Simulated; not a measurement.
Gas-phase electronic energies from the program, PBE0-D4/def2-TZVP geometries. CBS: MP2 limit from def2 TZ/QZ plus the TZ coupled-cluster correction, frozen cores. DFT in def2-TZVPP. One conformer a species, not always the lowest.

`C[SiH](O)BO` + `[SiH3]S` → `C[SiH](O)S` + `OB[SiH3]`  (redistribution)

Is it downhill or uphill in electronic energy at CCSD(T)/CBS, and by how much? (Best estimate.)

The program gave: Downhill: ΔE = -7.0 kcal/mol.

What do these levels give: LDA (SPW92), CAM-B3LYP-D4, CAM-B3LYP, LC-ωPBE, CCSD/def2-SVP, SCS-MP2/def2-QZVPP? (Estimate.)

Computed: LDA (SPW92) -8.6, CAM-B3LYP-D4 -7.1, CAM-B3LYP -7.0, LC-ωPBE -7.1, CCSD/def2-SVP -7.1, SCS-MP2/def2-QZVPP -6.7 kcal/mol.

Largest T1 diagnostic among the species: 0.014.

In def2-TZVPP, CCSD(T) changes the Hartree–Fock value by −1.0 kcal/mol (the triples alone add −0.2 kcal/mol) and MP2 changes it by −1.1 kcal/mol. Leaving LDA and LC-ωPBE aside and taking each functional with its dispersion term where it has one, the values, not all of them listed here, spread over 1.1 kcal/mol, from B97M-V to BHLYP-D4. LDA lies −1.2 kcal/mol from PBE without D4.

Wall-clock times of runs on species here (6 to 12 atoms): CCSD(T)/def2-SVP single point (4 runs), 0.45 to 5.5 s each; PBE0-D4/def2-TZVP vibrational analysis (4 runs), 28 s to 2.6 min each. They ran on 2 to 4 threads of Arm Neoverse V1 or Arm Neoverse V2 (where recorded). Some hosts were shared, so the times are rough. The program was a development build.
